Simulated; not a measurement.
Species: Fl22+. Configuration: [Rn] 5f3 6d1 7s2 (not the ground configuration). All-electron calculation, scalar-relativistic Kohn-Sham, r2SCAN, spin-polarised, spherical densities, finite nucleus; open shells are filled with parallel spins first (spin-orbit coupling, left out, can overturn this in heavy ions); meta-GGA in the generalised Kohn-Sham scheme; Fermi nuclear charge, rms radius 6.1 fm (estimated from 0.836 A^(1/3) + 0.57 fm). Program: a radial shooting solver on a logarithmic mesh with Libxc functionals.

Unscreened Slater integrals over Kohn-Sham orbitals (cm^-1). They are taken over the spin-up orbitals.

F0(7s,7s): 151460
F0(7s,6d): 166690
G2(7s,6d): 40957
F0(7s,6p): 172230
G1(7s,6p): 23296
F0(7s,5f): 188020
G3(7s,5f): 13174
F0(6d,6d): 194030
F2(6d,6d): 104990
F4(6d,6d): 73448
F0(6d,6p): 204480
F2(6d,6p): 108770
G1(6d,6p): 130730
G3(6d,6p): 84325
F0(6d,5f): 230450
F2(6d,5f): 86763
F4(6d,5f): 47884
G1(6d,5f): 24933
G3(6d,5f): 26073
G5(6d,5f): 22586
F0(6p,6p): 218000
F2(6p,6p): 119160
F0(6p,5f): 251870
F2(6p,5f): 105460
G2(6p,5f): 39955
G4(6p,5f): 35103
F0(5f,5f): 334620
F2(5f,5f): 173550
F4(5f,5f): 118050
F6(5f,5f): 88895

Derived for the open shells (J is the average intra-shell exchange parameter used in DFT+U). 5f: F4/F2 = 0.680, F6/F2 = 0.512, J = (286 F2 + 195 F4 + 250 F6)/6435 = 14740 cm^-1. 6d: Racah B = F2/49 - 5 F4/441 = 1310 cm^-1, C = 35 F4/441 = 5829 cm^-1, C/B = 4.45, F4/F2 = 0.700, J = (F2 + F4)/14 = 12750 cm^-1.

The run behind this took 0.19 s of wall time on one thread (processor not recorded).
